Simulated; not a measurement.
**Molecular dynamics of H₆C₂O**

The input (input.yaml):

```yaml
accuracy: low
crystal:
  lattice:
    - [7.293633, 0.0, 0.0]
    - [0.0, 7.293633, 0.0]
    - [0.0, 0.0, 7.293633]
  atoms:
    - { symbol: C, position: [-0.07643748, 0.20545415, 0.83019326] }
    - { symbol: C, position: [0.06699033, 0.26027638, 0.96985909] }
    - { symbol: O, position: [0.22152868, 0.33012544, 0.87287364] }
    - { symbol: H, position: [0.31162583, 0.36977289, 0.96089394] }
    - { symbol: H, position: [0.01231572, 0.36497738, 1.06309216] }
    - { symbol: H, position: [0.10829036, 0.14131434, 1.05254437] }
    - { symbol: H, position: [-0.19501612, 0.14576389, 0.89971095] }
    - { symbol: H, position: [-0.12560458, 0.32229835, 0.75176929] }
    - { symbol: H, position: [-0.01924193, 0.10647085, 0.73332477] }
    - { symbol: C, position: [0.03215787, 0.55926261, 0.56932287] }
    - { symbol: C, position: [-0.00314981, 0.64749614, 0.75355245] }
    - { symbol: O, position: [-0.08659712, 0.82117613, 0.7200143] }
    - { symbol: H, position: [-0.10272295, 0.88011533, 0.83699084] }
    - { symbol: H, position: [-0.09597555, 0.5641174, 0.83793164] }
    - { symbol: H, position: [0.12583895, 0.66424387, 0.82914193] }
    - { symbol: H, position: [0.09512241, 0.42519727, 0.5869624] }
    - { symbol: H, position: [-0.09699713, 0.54417095, 0.49488407] }
    - { symbol: H, position: [0.12551828, 0.64460389, 0.48943011] }
    - { symbol: C, position: [0.55591068, 0.78000524, 0.32609819] }
    - { symbol: C, position: [0.64919394, 0.90495257, 0.18936379] }
    - { symbol: O, position: [0.54102072, 0.90166012, 0.02592856] }
    - { symbol: H, position: [0.59635615, 0.98173073, -0.06377848] }
    - { symbol: H, position: [0.65902676, 1.04541479, 0.24298588] }
    - { symbol: H, position: [0.79011355, 0.85829992, 0.1630765] }
    - { symbol: H, position: [0.62877457, 0.7799562, 0.45651423] }
    - { symbol: H, position: [0.41549681, 0.8242906, 0.35203196] }
    - { symbol: H, position: [0.55126753, 0.64041857, 0.27320819] }
    - { symbol: C, position: [0.50315167, 0.16614979, 0.57444711] }
    - { symbol: C, position: [0.34760519, 0.15871727, 0.43700787] }
    - { symbol: O, position: [0.21612115, 0.03039581, 0.50451516] }
    - { symbol: H, position: [0.11836119, 0.01982727, 0.41609948] }
    - { symbol: H, position: [0.2862619, 0.29478361, 0.41817245] }
    - { symbol: H, position: [0.39762996, 0.11432084, 0.30251177] }
    - { symbol: H, position: [0.61215397, 0.25733354, 0.5277809] }
    - { symbol: H, position: [0.44996493, 0.2161075, 0.70464056] }
    - { symbol: H, position: [0.56189088, 0.03036707, 0.5963792] }
basis:
  ecutwfc: 500.0
kpoints:
  mp_grid: { grid: [1, 1, 1] }
hamiltonian:
  xc: r2scan
  dispersion: d3bj
scf:
  occupations: { method: fermi_dirac, width: 0.05 }
  lower_state_search: "off"
md:
  timestep: 0.5
  n_steps: 20
  ensemble: nvt_langevin
  temperature: 1000.0
  initial_velocities: maxwell_boltzmann
  seed: 804086
  friction: 0.02
  masses: [{ species: H, mass: 2.014 }]
```

Run as:

```bash
$ dft run input.yaml --threads 1 --pin off --max-ram 3072MiB --backend cpu --events-out ev --progress --plain --runs-dir out
```

It starts from a partly relaxed structure (largest force component 0.27 eV/Å).

Output, in part (step lines):

```
md step     0: t =     0.00 fs  T =   972.2 K  F+E_penalty+E_count = -4672.98879153 eV  E_kin = 4.524100 eV  (9 SCF iters)
md step     1: t =     0.50 fs  T =   953.7 K  F+E_penalty+E_count = -4672.89932155 eV  E_kin = 4.437706 eV  (8 SCF iters)
md step     2: t =     1.00 fs  T =   892.8 K  F+E_penalty+E_count = -4672.63432961 eV  E_kin = 4.154645 eV  (8 SCF iters)
md step     3: t =     1.50 fs  T =   830.3 K  F+E_penalty+E_count = -4672.23342021 eV  E_kin = 3.863548 eV  (8 SCF iters)
md step     4: t =     2.00 fs  T =   694.8 K  F+E_penalty+E_count = -4671.76060928 eV  E_kin = 3.233080 eV  (8 SCF iters)
md step     5: t =     2.50 fs  T =   613.0 K  F+E_penalty+E_count = -4671.29437158 eV  E_kin = 2.852284 eV  (6 SCF iters)
md step     6: t =     3.00 fs  T =   578.3 K  F+E_penalty+E_count = -4670.89753416 eV  E_kin = 2.691236 eV  (6 SCF iters)
md step     7: t =     3.50 fs  T =   521.5 K  F+E_penalty+E_count = -4670.63773536 eV  E_kin = 2.426944 eV  (6 SCF iters)
md step     8: t =     4.00 fs  T =   538.5 K  F+E_penalty+E_count = -4670.56166853 eV  E_kin = 2.505988 eV  (6 SCF iters)
md step     9: t =     4.50 fs  T =   563.7 K  F+E_penalty+E_count = -4670.64115658 eV  E_kin = 2.623223 eV  (6 SCF iters)
md step    10: t =     5.00 fs  T =   594.1 K  F+E_penalty+E_count = -4670.79241027 eV  E_kin = 2.764540 eV  (8 SCF iters)
md step    11: t =     5.50 fs  T =   626.9 K  F+E_penalty+E_count = -4670.94084115 eV  E_kin = 2.917119 eV  (6 SCF iters)
md step    12: t =     6.00 fs  T =   690.8 K  F+E_penalty+E_count = -4671.04255115 eV  E_kin = 3.214572 eV  (6 SCF iters)
md step    13: t =     6.50 fs  T =   697.9 K  F+E_penalty+E_count = -4671.07690899 eV  E_kin = 3.247630 eV  (6 SCF iters)
md step    14: t =     7.00 fs  T =   696.2 K  F+E_penalty+E_count = -4671.04212935 eV  E_kin = 3.239559 eV  (6 SCF iters)
md step    15: t =     7.50 fs  T =   675.0 K  F+E_penalty+E_count = -4670.93369354 eV  E_kin = 3.141166 eV  (6 SCF iters)
md step    16: t =     8.00 fs  T =   644.5 K  F+E_penalty+E_count = -4670.77909762 eV  E_kin = 2.999299 eV  (6 SCF iters)
md step    17: t =     8.50 fs  T =   617.1 K  F+E_penalty+E_count = -4670.60151091 eV  E_kin = 2.871681 eV  (6 SCF iters)
md step    18: t =     9.00 fs  T =   578.8 K  F+E_penalty+E_count = -4670.39910258 eV  E_kin = 2.693174 eV  (5 SCF iters)
md step    19: t =     9.50 fs  T =   525.0 K  F+E_penalty+E_count = -4670.19998896 eV  E_kin = 2.443008 eV  (6 SCF iters)
md step    20: t =    10.00 fs  T =   478.5 K  F+E_penalty+E_count = -4670.03971121 eV  E_kin = 2.226532 eV  (8 SCF iters)
```

The run went to its last step. The mean temperature of the second half is 38 % below the set value. A run of 0.01 ps of so small a system gives no equilibrium averages. Limits of this set-up: coarse k mesh, low accuracy level.

Mean squared displacements from the first frame to the last, about the centre of mass: C 0.01 Å², O 0.01 Å², H 0.04 Å².

Last frame:

```xyz
36
Lattice="7.2936 0.0000 0.0000 0.0000 7.2936 0.0000 0.0000 0.0000 7.2936" Properties=species:S:1:pos:R:3
C -0.544 1.500 6.023
C 0.461 1.937 7.076
O 1.673 2.328 6.373
H 2.385 2.801 6.875
H 0.228 2.668 7.883
H 0.634 0.988 7.598
H -1.396 1.091 6.520
H -0.933 2.398 5.436
H 0.008 0.821 5.301
C 0.165 4.083 4.168
C -0.044 4.806 5.556
O -0.641 6.124 5.365
H -0.741 6.515 6.273
H -0.800 4.294 6.226
H 0.994 4.871 5.998
H 0.716 3.084 4.276
H -0.767 3.992 3.743
H 1.109 4.697 3.659
C 4.051 5.641 2.395
C 4.725 6.577 1.236
O 3.887 6.644 0.138
H 4.334 7.004 -0.669
H 4.782 7.607 1.825
H 5.770 6.189 1.320
H 4.532 5.870 3.421
H 2.933 5.810 2.518
H 4.125 4.479 2.169
C 3.610 1.200 4.213
C 2.554 1.046 3.157
O 1.596 0.224 3.648
H 0.890 0.238 3.013
H 2.092 1.946 2.800
H 2.961 0.580 2.346
H 4.342 1.811 3.905
H 3.372 1.497 5.275
H 4.003 0.138 4.324
```

Run time: 6.1 min on 1 thread of Intel(R) Xeon(R) Platinum 8259CL CPU @ 2.50GHz (Skylake/Cascade Lake), on a shared host, peak memory 0.77 GiB.
